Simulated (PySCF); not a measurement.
## Oscillator strengths, rates and cross-sections

C5H10O2.
Atom-mapped SMILES: `[CH3:1][O:2][CH2:3][CH2:4][CH2:5][CH:6]=[O:7]` (hydrogens: H8, H9, H10 on C1; H11, H12 on C3; H13, H14 on C4; H15, H16 on C5; H17 on C6)

The calculation used TDDFT CAM-B3LYP/def2-SVPD, vertical, gas phase, core orbitals frozen in the response in PySCF. The structure is a single GFN2-xTB conformer in the gas phase; no vibrational or solvent corrections. Torsions of this conformer, `[CH3:1][O:2][CH2:3][CH2:4][CH2:5][CH:6]=[O:7]`: C1–O2–C3–C4 178°, O2–C3–C4–C5 -61°, C3–C4–C5–C6 -73°, C4–C5–C6–O7 -3°.

For one non-degenerate pair of states in vacuum, A = 0.6670 f ν̃² s⁻¹ with ν̃ in cm⁻¹, τ = 1/A, |μ|² = 3f / (2ΔE) in atomic units, and the integrated cross-section is ∫σ dE = 109.76 f Mb·eV.

The rates are for emission to S0 at the absorption energy, with no other channel.

Energies and rates of the computed singlets with f of 0.002 or more:

```csv
state,ν̃ (cm⁻¹),A (s⁻¹)
S3,57780,1.80×10⁷
S4,58960,8.83×10⁷
S5,64720,1.34×10⁸
S6,65030,1.12×10⁸
S7,66180,1.54×10⁷
S8,66520,2.92×10⁷
```

Q: Which f and |μ| stand behind these rates?

A: f = A / (0.6670 ν̃²), and |μ| follows from f:

```csv
state,f,|μ| (D),τ,"main configurations (H = HOMO, L = LUMO)"
S3,0.0081,0.55,55 ns,"H→L+1 (70%), H-1→L+2 (11%)"
S4,0.038,1.17,11 ns,"H-1→L+1 (57%), H→L+2 (21%)"
S5,0.048,1.25,7.5 ns,H→L+3 (80%)
S6,0.040,1.14,8.9 ns,"H→L+2 (43%), H→L+4 (16%), H-1→L+2 (14%)"
S7,0.0053,0.41,65 ns,"H-2→L (56%), H-4→L (20%), H-5→L (9%)"
S8,0.0099,0.56,34 ns,"H-1→L+3 (59%), H→L+6 (22%)"
```

Q: Which computed singlets stay under f = 0.002?

A: S1 (4.39 eV, f 0.0002) and S2 (7.02 eV, f 0.0014).

Q: Suppose S3 emitted 0.3 eV lower with the same transition dipole. How would A change?

A: At fixed |μ|, A goes as the cube of the energy: (6.86/7.16)³ = 0.88, which makes τ about 63 ns.

Q: How much energy does a mole of photons resonant with S5 carry?

A: 8.025 eV × 96.485 = 774 kJ/mol (185 kcal/mol).

Hardware: one thread of an Arm Neoverse N1, no GPU (shared host). Cost: 88 s.
